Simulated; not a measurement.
Species: Tb4+. Configuration: [Xe] 4f(5/2: 6, 7/2: 0) 5d(3/2: 1, 5/2: 0) (not the ground configuration).

All-electron calculation, Dirac Kohn-Sham, relativistic LDA (MacDonald-Vosko exchange, VWN5 correlation), spin-unpolarised, spherical densities, finite nucleus; Fermi nuclear charge, rms radius 5.06 fm. Program: a radial shooting solver on a logarithmic mesh with Libxc functionals.

Energy parts (hartree):
part                       energy
total                 -11686.3648
kinetic                12736.9174
electron-nucleus      -28621.1155
Hartree                 4424.4791
exchange-correlation    -226.6459

Orbitals (lengths in bohr, moments of r in powers of bohr; <r^-3> diverges for s and p1/2; r(max) is where P^2 peaks):
| orbital | occ. | eigenvalue (hartree) | r(max) | <r^-3> | <r^2> |
|---|---|---|---|---|---|
| 1s1/2 | 2 | -1893.322 | 0.01371 | - | 0.0006368 |
| 2s1/2 | 2 | -316.0699 | 0.07797 | - | 0.009899 |
| 2p1/2 | 2 | -300.8217 | 0.05876 | - | 0.007166 |
| 2p3/2 | 4 | -273.7051 | 0.06467 | 10360 | 0.008394 |
| 3s1/2 | 2 | -72.03125 | 0.2208 | - | 0.06585 |
| 3p1/2 | 2 | -65.33340 | 0.2079 | - | 0.06115 |
| 3p3/2 | 4 | -59.73513 | 0.2204 | 2212 | 0.06815 |
| 3d3/2 | 4 | -48.08996 | 0.1745 | 373.9 | 0.05414 |
| 3d5/2 | 6 | -46.86283 | 0.1780 | 331.2 | 0.05609 |
| 4s1/2 | 2 | -16.11621 | 0.5054 | - | 0.3297 |
| 4p1/2 | 2 | -13.47656 | 0.5085 | - | 0.3448 |
| 4p3/2 | 4 | -12.20315 | 0.5348 | 504.2 | 0.3823 |
| 4d3/2 | 4 | -7.82057 | 0.5394 | 73.28 | 0.4301 |
| 4d5/2 | 6 | -7.58599 | 0.5479 | 64.02 | 0.4444 |
| 4f5/2 | 6 | -2.32368 | 0.5332 | 10.29 | 0.6899 |
| 4f7/2 | 0 | -2.28782 | 0.5376 | 9.953 | 0.7039 |
| 5s1/2 | 2 | -3.57105 | 1.144 | - | 1.754 |
| 5p1/2 | 2 | -2.78270 | 1.228 | - | 2.105 |
| 5p3/2 | 4 | -2.57461 | 1.296 | 82.02 | 2.344 |
| 5d3/2 | 1 | -1.47976 | 1.597 | 7.856 | 3.885 |
| 5d5/2 | 0 | -1.45493 | 1.624 | 6.851 | 4.004 |

The highest occupied level is 5d3/2 at -40.266 eV. The configuration is held as typed, so some empty levels lie below it. The density falls to 0.001 e/bohr^3 at r = 3.22 bohr.

Cost: the calculation behind this took 0.14 s on one thread (processor not recorded).
